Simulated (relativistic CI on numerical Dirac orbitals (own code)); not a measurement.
Energy levels of Th36+

Computed by Dirac-Coulomb-Breit CI, KLI orbitals optimised for each configuration, a model potential for QED, unscaled Slater integrals (own radial code, finite nucleus).

Configuration list (outside the closed core [Ar] 3d10 4p6): 4s2 4d10 4f8, 4s2 4d9 4f9, 4s2 4d10 4f7 5s, 4s2 4d8 4f10, 4s2 4d10 4f6 5s2, 4s 4d10 4f9, 4s2 4d10 4f7 6s, 4d10 4f10, 4s2 4d10 4f7 7s, 4s 4d10 4f7 5s2. Levels of other configurations are missing.

```tsv
No.	Configuration	Term	J	E (cm⁻¹)	%	Lifetime (s)
41	4s2 4d10 4f8	5I	5	200294.0	23	4.61e-05
42	4s2 4d10 4f8	5I	7	200469.2	29	5.94e-04
43	4s2 4d10 4f8	3P	0	200936.5	45	2.20e-03
44	4s2 4d10 4f8	5G	4	203215.7	21	4.85e-05
45	4s2 4d10 4f8	5H	3	205063.7	21	1.12e-04
46	4s2 4d10 4f8	3I	6	208074.6	19	1.49e-04
47	4s2 4d10 4f8	3F	3	209572.1	33	7.95e-05
48	4s2 4d10 4f8	3N	11	210572.1	51	3.69e-04
49	4s2 4d10 4f8	3O	12	210620.4	71	5.00e+01
50	4s2 4d10 4f8	3M	8	212780.3	28	7.47e-05
51	4s2 4d10 4f8	5I	6	214161.9	23	6.46e-05
52	4s2 4d10 4f8	3D	1	214178.9	35	6.74e-05
53	4s2 4d10 4f8	5K	9	215041.0	35	7.31e-05
54	4s2 4d10 4f8	5G	3	216133.1	22	3.01e-05
55	4s2 4d10 4f8	5G	2	217957.6	25	4.49e-05
56	4s2 4d10 4f8	5I	7	219408.0	29	1.01e-04
57	4s2 4d10 4f8	5I	5	220734.6	31	7.12e-05
58	4s2 4d10 4f8	3D	1	223334.6	36	7.74e-05
59	4s2 4d10 4f8	3G	4	223972.9	31	7.73e-05
60	4s2 4d10 4f8	5D	3	226127.3	37	3.79e-05
61	4s2 4d10 4f8	3M	10	228879.3	68	4.93e-04
62	4s2 4d10 4f8	5F	2	230620.9	24	7.96e-05
63	4s2 4d10 4f8	5H	4	230813.0	24	4.90e-05
64	4s2 4d10 4f8	5K	7	233070.6	32	9.08e-05
65	4s2 4d10 4f8	3F	2	233601.6	29	1.89e-04
66	4s2 4d10 4f8	3H	4	234704.9	27	1.19e-04
67	4s2 4d10 4f8	3H	5	235747.1	32	1.30e-04
68	4s2 4d10 4f8	3K	6	236075.0	17	6.29e-05
69	4s2 4d10 4f8	5D	1	236627.8	37	3.64e-05
70	4s2 4d10 4f8	3G	3	238101.9	27	4.05e-04
71	4s2 4d10 4f8	3K	8	238682.9	47	1.99e-04
72	4s2 4d10 4f8	3P	1	240717.0	40	2.95e-05
73	4s2 4d10 4f8	3G	5	243326.7	20	7.74e-05
74	4s2 4d10 4f8	3L	9	244286.7	31	3.13e-04
75	4s2 4d10 4f8	3K	7	246618.1	32	9.40e-05
76	4s2 4d10 4f8	3I	7	249472.4	30	1.26e-04
77	4s2 4d10 4f8	3I	6	252295.8	34	2.07e-04
78	4s2 4d10 4f8	3G	4	252698.4	21	1.32e-04
79	4s2 4d10 4f8	3K	6	253183.2	24	3.28e-05
80	4s2 4d10 4f8	3K	8	253759.9	44	7.31e-05
81	4s2 4d10 4f8	5H	5	255695.9	31	6.12e-05
82	4s2 4d10 4f8	5G	3	258441.1	33	5.83e-05
83	4s2 4d10 4f8	3F	2	260291.6	64	1.37e-04
84	4s2 4d10 4f8	3H	4	260458.2	36	7.93e-05
85	4s2 4d10 4f8	3I	6	266980.9	29	4.00e-05
86	4s2 4d10 4f8	3F	4	267203.9	22	3.08e-05
87	4s2 4d10 4f8	5L	7	268569.3	28	3.57e-05
88	4s2 4d10 4f8	3G	5	270316.4	24	8.27e-05
89	4s2 4d10 4f8	5G	5	275776.8	20	3.26e-05
90	4s2 4d10 4f8	3F	2	275948.6	29	5.01e-05
91	4s2 4d10 4f8	5K	8	276542.5	26	6.13e-05
92	4s2 4d10 4f8	3F	3	276827.6	36	1.17e-04
93	4s2 4d10 4f8	5D	0	276877.0	52	1.25e-04
94	4s2 4d10 4f8	3O	10	278160.7	35	7.45e-05
95	4s2 4d10 4f8	3F	4	278920.8	31	4.73e-05
96	4s2 4d10 4f8	5I	6	280119.9	31	7.19e-05
97	4s2 4d10 4f8	5D	2	282237.3	20	5.18e-05
98	4s2 4d10 4f8	3H	5	282299.4	20	6.28e-05
99	4s2 4d10 4f8	3K	8	283822.7	40	4.08e-05
100	4s2 4d10 4f8	3P	1	285758.9	34	1.04e-04
101	4s2 4d10 4f8	3G	4	285939.8	31	6.60e-05
102	4s2 4d10 4f8	3F	3	289722.3	27	7.61e-05
103	4s2 4d10 4f8	3P	0	290803.1	40	4.48e-05
104	4s2 4d10 4f8	5I	8	291136.3	32	6.97e-05
105	4s2 4d10 4f8	5F	2	291828.3	30	5.23e-05
106	4s2 4d10 4f8	3H	4	293895.4	20	5.35e-05
107	4s2 4d10 4f8	5H	3	296039.9	29	6.47e-05
108	4s2 4d10 4f8	3I	6	296363.4	31	9.19e-05
109	4s2 4d10 4f8	3M	10	296680.2	45	5.64e-05
110	4s2 4d10 4f8	3H	4	296914.4	39	4.01e-05
```

Energies count from the lowest computed level; lifetimes are radiative, by E1, M1, E2, M2 decay to levels of this space only.

The mean weight of the leading LS term, summed over parents, in these 70 levels is 32 %, and that of the leading jj configuration (from the same eigenvectors) 66 %, so jj coupling describes them better and the LS labels are nominal.

At this charge energies of transitions that change n are usually good to better than 1 %, and those within a shell (Δn = 0) to a few per cent. Terms inside the open d or f shell come out 10 to 20 % too wide with unscaled integrals.

LS names give the leading component of a level, which can be under half, so a name can repeat, a term be missing and a line seem to break the LS rules.

The calculation behind this needed 29 s (wall time) on one thread (processor not recorded).
